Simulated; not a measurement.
Values are calculated unless marked as measured or tabulated.
Species: Po I. Configuration: [Hg] 6p4. Level of theory: Dirac Kohn-Sham, PBE, spin-unpolarised, spherical densities, finite nucleus; open shells are shared between the two j in proportion to 2j + 1; Fermi nuclear charge, rms radius 5.5628 fm (a radial shooting solver on a logarithmic mesh with Libxc functionals).

Unscreened Slater integrals over Kohn-Sham orbitals (hartree). Large and small components are both included.

F0(6p3/2,6p3/2): 0.30662
F2(6p3/2,6p3/2): 0.16232
F0(6p3/2,6p1/2): 0.32802
G2(6p3/2,6p1/2): 0.16744
F0(6p3/2,6s1/2): 0.35299
G1(6p3/2,6s1/2): 0.19713
F0(6p3/2,5d5/2): 0.38710
F2(6p3/2,5d5/2): 0.10967
G1(6p3/2,5d5/2): 0.037221
G3(6p3/2,5d5/2): 0.032241
F0(6p1/2,6p1/2): 0.35568
F0(6p1/2,6s1/2): 0.38963
G1(6p1/2,6s1/2): 0.25488
F0(6p1/2,5d5/2): 0.44039
G3(6p1/2,5d5/2): 0.053042
F0(6s1/2,6s1/2): 0.43743
F0(6s1/2,5d5/2): 0.52027
G2(6s1/2,5d5/2): 0.10608
F0(5d5/2,5d5/2): 0.75645
F2(5d5/2,5d5/2): 0.39659
F4(5d5/2,5d5/2): 0.26585

Run time: the run behind this took 0.23 s (wall time) on one thread (processor not recorded).
